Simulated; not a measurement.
Reactions of C₂H₇GaOZn, SMILES `CO[CH2][GaH][ZnH]`.

Calculated with an electronic-structure code (gas phase, PBE0-D4/def2-TZVP geometries, no zero-point term in ΔE). CCSD(T)/CBS is the MP2 limit (def2-TZVPP, def2-QZVPP) plus CCSD(T) − MP2 in def2-TZVPP, frozen cores. This one scheme is used for every species. Functionals use def2-TZVPP. For Ga outer-core shells are correlated without core-valence functions, which leaves a few kJ/mol of doubt a bond. Scalar relativity is left out up to krypton. Each species was taken in one conformer, which may not be the lowest.

```json
{"reaction": "`CO[CH2][GaH][ZnH]` + `NCF` → `FC[NH][ZnH]` + `CO[CH2][GaH2]`", "PBE-D4 (kJ/mol)": "37", "HF/CBS(def2) (kJ/mol)": "20"}
{"reaction": "`CO[CH2][GaH][ZnH]` + `BNC` → `B[N](C)[ZnH]` + `CO[CH2][GaH2]`", "PBE-D4 (kJ/mol)": "39", "HF/CBS(def2) (kJ/mol)": "25"}
{"reaction": "`CO[CH2][GaH][ZnH]` + `CB(C)O` → `C[B](C)[ZnH]` + `CO[CH2][GaH][OH]`", "PBE-D4 (kJ/mol)": "146", "HF/CBS(def2) (kJ/mol)": "162"}
{"reaction": "`CO[CH2][GaH][ZnH]` + `N=CO` → `O/C=[N]/[ZnH]` + `CO[CH2][GaH2]`", "PBE-D4 (kJ/mol)": "27", "HF/CBS(def2) (kJ/mol)": "9"}
```

Task: Give the CCSD(T)/CBS values in the same order. (Estimate.)

Result: the program gave: 25, 26, 146, 18 kJ/mol.

Largest T1 diagnostic: 0.017, for `O/C=[N]/[ZnH]`.

Wall times of runs on species here (6 to 12 atoms): PBE0-D4/def2-TZVPP single point (11 runs), 0.85 to 3.7 s each on 2 to 4 threads, plus one NVIDIA H100 GPU for one of the runs; CCSD(T)/def2-QZVPP single point, 9.2 min on 2 threads. They ran on various AMD EPYC, Arm Neoverse and Intel Xeon processors (where recorded). Some hosts and some GPUs were shared with other jobs. The program was a development build.
